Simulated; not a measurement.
Input (RI-MP2/def2-QZVPPD):
A basis named .json is the Basis Set Exchange file of that set.

Input:
```yaml
crystal:
  periodic: [false, false, false]
  atoms:
    - {symbol: Fe, position_ang: [-0.00000000, -0.00000000, -0.05817560]}
    - {symbol: H, position_ang: [0.00000000, 0.00000000, 1.51256555]}
basis:
  gaussian:
    orbitals: def2-QZVPPD.json
    fitting: {mean_field: def2-universal-jkfit, correlation: def2-QZVPPD-RIFIT.json}
total_charge: -1
magnetization: {spin_polarized: true, initial_magnetization: 4}
correlation: {method: mp2, electrons: outside_noble_gas}
```

Output:

```
Functional definition: HF
integrals: 0.05 GiB planned
282 factors; integrals over basis functions are off by at most 2.6e0 eV
374 factors; integrals over basis functions are off by at most 5.0e-1 eV
mean field: 0.24 GiB planned
mean field evaluation 1: about -34338.5127 eV, gradient 8.6e1 eV
mean field evaluation 2: about -34296.6080 eV, gradient 1.7e2 eV
mean field evaluation 4: about -34363.9607 eV, gradient 2.0e1 eV
mean field evaluation 8: about -34365.6210 eV, gradient 8.3e-1 eV
mean field evaluation 16: about -34365.7212 eV, gradient 1.1e0 eV
mean field evaluation 32: about -34367.8476 eV, gradient 4.8e-1 eV
mean field evaluation 64: about -34367.8377 eV, gradient 6.2e-1 eV
mean field evaluation 96: about -34367.7646 eV, gradient 2.6e-3 eV
mean field evaluation 128: about -34367.8494 eV, gradient 2.3e-1 eV
mean field evaluation 160: about -34367.8545 eV, gradient 3.7e-1 eV
mean field evaluation 192: about -34365.8447 eV, gradient 2.4e0 eV
mean field evaluation 224: about -34358.1854 eV, gradient 2.5e1 eV
mean field evaluation 256: about -34365.2103 eV, gradient 6.5e0 eV
mean field evaluation 288: about -34367.5894 eV, gradient 3.7e-1 eV
mean field evaluation 320: about -34296.3266 eV, gradient 1.7e2 eV
mean field evaluation 352: about -34364.8234 eV, gradient 1.7e0 eV
mean field -34367.85471876 eV, -1262.9953655459 hartree, gradient 2.0e-6 eV, S^2 6.525896; 26 other end points of the search recorded, 0 dependent functions left out
9 core orbitals not correlated
reference -34367.85471876 eV, -1262.9953655459 hartree; 7, 3 occupied and 117, 121 virtual orbitals, 374 factors
second order -5.93861599 eV of doubles, -0.00000000 eV of singles
Total energy: -34373.79333475 eV, -1263.2136056582 hartree
```

This state (charge -1, quintet) is run at the relaxed geometry of the species with charge 0 and multiplicity 4.

The determinant is spin-contaminated: <S^2> is 6.53 against 6.00 for a pure state.
